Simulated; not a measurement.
A set of 12 reactions (ligand exchange), with CCSD(T)/CBS values in kJ/mol:

| reaction | ΔE |
| --- | --- |
| `[SiH3]NCBCl` + `[OH][Ga]([Br])[Br]` → `[SiH3][O][Ga]([Br])[Br]` + `NCBCl` | -62.3 |
| `[CH3][Al]([SiH3])[O][SiH3]` + `[NH2][GaH][SiH3]` → `[SiH3][NH][GaH][SiH3]` + `[CH3][AlH][O][SiH3]` | -47.0 |
| `BC[SiH](C)F` + `BO` → `BO[SiH](C)F` + `BC` | -86.2 |
| `O[SiH2][SiH2][SiH2]Cl` + `C[SeH]` → `C[Se][SiH2]Cl` + `O[SiH2][SiH3]` | -63.6 |
| `Cl[SiH2][SiH2][GeH3]` + `O[SiH2]F` → `F[SiH2][O][GeH3]` + `[SiH3][SiH2]Cl` | -11.4 |
| `[SiH3]C=C=C[SiH3]` + H₂Se → `[SiH3][SeH]` + `C=C=C[SiH3]` | -45.5 |
| `BB(N)[SiH3]` + `NC(N)=O` → `NC(=O)N[SiH3]` + `BBN` | -62.9 |
| `[F][Zn][CH2][SeH]` + CH₃OH → `C[O][Zn][F]` + `C[SeH]` | -28.2 |
| `F[SiH2][GeH3]` + `C[SiH2]O` → `C[SiH2]O[SiH2]F` + GeH₄ | -126.9 |
| `[AlH2][CH]([AlH2])[GeH3]` + `[OH][GeH3]` → `[GeH3][O][GeH3]` + `[AlH2][CH2][AlH2]` | -22.4 |
| `OBCl` + `C=C(N)S` → `C=C(N)SBO` + HCl | 2.4 |
| `CSC(O)[SiH3]` + `[CH3][Ga]([CH3])[OH]` → `[CH3][Ga]([CH3])[O][SiH3]` + `CSCO` | -132.5 |

Computed with an electronic-structure code on PBE0-D4/def2-TZVP structures; ΔE is electronic, products minus reactants. CCSD(T)/CBS adds triple-zeta CCSD(T) − MP2 to the extrapolated MP2 energy (def2 sets, frozen cores). This one scheme is used for every species. DFT in def2-TZVPP. B3LYP here is the variant with VWN-RPA as its local correlation; programs differ in this. For Br, Ga, Ge, Se outer-core shells are correlated without core-valence functions, which leaves a few kJ/mol of doubt a bond. Scalar relativity is left out up to krypton. Each species was taken in one conformer, which may not be the lowest.

Q: Give the mean, mean absolute and largest difference (level minus CCSD(T)/CBS, kJ/mol) for: r2SCAN-D4, PBE0-D4, ωB97M-V, B2PLYP, r2SCAN, PBE0, B3LYP, HF/def2-TZVPP, SCS-MP2/def2-TZVPP, CCSD/def2-TZVPP, CCSD(T)/def2-TZVPP, HF/CBS(def2), MP2/CBS(def2), CCSD/CBS(def2). (Best estimate.)

A: Computed: 
```tsv
level	mean	mean absolute	largest
r2SCAN-D4	2.4	3.6	10.2
PBE0-D4	7.5	7.5	15.5
ωB97M-V	0.1	2.5	-5.5
B2PLYP	-2.7	4.4	-12.8
r2SCAN	2.3	3.7	10.3
PBE0	7.2	7.9	15.7
B3LYP	-0.8	5.4	-16.1
HF/def2-TZVPP	-15.4	19.4	-32.4
SCS-MP2/def2-TZVPP	-5.7	6.9	-14.6
CCSD/def2-TZVPP	-2.2	3.9	-7.5
CCSD(T)/def2-TZVPP	-0.4	2.0	-4.6
HF/CBS(def2)	-17.0	21.1	-34.6
MP2/CBS(def2)	-2.3	3.0	-9.9
CCSD/CBS(def2)	-1.8	2.5	-4.4
```

The largest T1 diagnostic in the set is 0.017, for `C[O][Zn][F]` (customary mark 0.02).

CCSD(T)/CBS is a level of theory with its own doubt, and the functionals carry their triple-zeta basis error, so these figures describe this set and don't rank the functionals.

Wall times of runs on species here (2 to 14 atoms): PBE0-D4/def2-TZVPP single point (47 runs), 0.2 to 12 s each on 2 to 4 threads, plus one NVIDIA H100 GPU for one of the runs; B97M-V/def2-TZVPP single point (38 runs), 0.7 to 49 s each on 2 to 4 threads, plus one NVIDIA H100 GPU for one of the runs; PBE0-D4/def2-TZVP relaxation (47 runs), 0.65 s to 6.3 min each on 2 to 4 threads, plus one NVIDIA H100 GPU for 2 of the runs; PBE0-D4/def2-TZVP vibrational analysis (37 runs), 1.5 s to 4.7 min each on 2 to 4 threads, plus one NVIDIA H100 GPU for 2 of the runs. They ran on various AMD EPYC, Arm Neoverse and Intel Xeon processors (where recorded). Some hosts and some GPUs were shared with other jobs. The program was a development build.
